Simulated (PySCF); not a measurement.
## NMR problem set

[PySCF 2.14.0 with density-fitted response routines: GIAO PBE0/pcSseg-1 shieldings; coordinates at the GFN2-xTB level; no relativistic terms; single conformer; one averaged value for each set of equivalent atoms; in vacuum]

Referencing at the same level of theory: ¹H (σref 31.72) and ¹³C (σref 186.93) against TMS. Splittings of carbon signals by F and P are missing where no couplings were computed. Where no couplings were computed, multiplicities follow the n + 1 count of equivalent neighbours, and m marks all less simple cases (inequivalent or close neighbours, rings, F or P nearby). Shifts are as computed. Against solution values, carbons near 30 ppm lie about +3 ppm off and those near 130 ppm about +5 ppm. Of 1211 compounds with measured shifts, 218 miss one by over three times the rms of a fit or turn the order of signals round; such compounds aren't used in these exercises.

(1) C5H3N5. ¹H NMR (300 MHz, computed): δ 4.38 (s, 3H). ¹³C{¹H} NMR (computed): δ 133.6, 114.7, 42.3. Give a structure.

(2) C5H7N3. ¹H NMR (300 MHz, computed): δ 9.75 (s, 1H), 2.82 (s, 3H), 2.59 (s, 3H). ¹³C{¹H} NMR (computed): δ 164.0, 162.2, 162.1, 24.4, 22.8. Give a structure.

(3) C7H6F2O. ¹H NMR (300 MHz, computed): δ 7.57 (m, 2H), 7.47 (m, 2H), 6.50 (m, 1H), 5.38 (m, 1H). ¹³C{¹H} NMR (computed): δ 157.6, 154.5, 122.0, 97.5, 87.1. Identify the compound.

## Answers

(1) `c1(C#N)nn(C)nc1C#N`. The formula gives 7 degrees of unsaturation (1 ring in the answer). 3 carbon signals for 5 carbons: some carbons are equivalent by symmetry or fast rotation. Carbon types of the structure: 4 × C, 1 × CH3, which accounts for all hydrogens. δC 133.6: substituted aromatic carbon next to a ring nitrogen. δC 114.7: nitrile carbon; C≡N carbons fall here, among the sp2 signals but without a proton. δC 42.3: methyl carbon bonded to N; deshielded by the electronegative neighbour. δH 4.38: hydrogen on a methyl carbon bonded to N; its carbon carries N, hence the downfield position.

This is the structure that produced the data.

(2) `C1(C)=NC=NN=C1C`. The formula gives 4 degrees of unsaturation (1 ring in the answer). 5 carbon signals for 5 carbons: no two carbons are equivalent. Carbon types of the structure: 2 × C, 1 × CH, 2 × CH3, which accounts for all hydrogens. δC 164.0, 162.1: substituted aromatic carbon next to a ring nitrogen. δC 162.2: aromatic CH between two ring heteroatoms. δC 24.4, 22.8: methyl carbon on an aromatic ring; aliphatic region, no heteroatom directly attached. δH 9.75: hydrogen on an aromatic CH between two ring heteroatoms; aromatic region.

This is the structure that produced the data.

(3) SMILES C(F)(F)[C@]12C=C[C@H](C=C1)O2. The formula gives 4 degrees of unsaturation (2 rings in the answer). 5 carbon signals for 7 carbons: some carbons are equivalent by symmetry or fast rotation. Carbon types of the structure: 1 × C, 6 × CH, which accounts for all hydrogens. δC 157.6, 154.5: alkene CH; as expected for a trigonal carbon in a double bond. δC 122.0: sp3 CH bonded to 2 F; 2 electronegative neighbours deshield it. δC 97.5: allylic fully substituted sp3 carbon bonded to O; the inductive effect lowers its shielding. δC 87.1: allylic sp3 CH bonded to O; deshielded by the electronegative neighbour.

This is the structure that produced the data.

Timing: 3 timed runs behind this (PBE0/pcSseg-1 NMR shielding; inputs of 13 to 16 atoms) took 24 to 33 s of wall time each, on one thread of AMD EPYC 9R45 or Arm Neoverse V1. The hosts were shared with other jobs, which can slow a run.
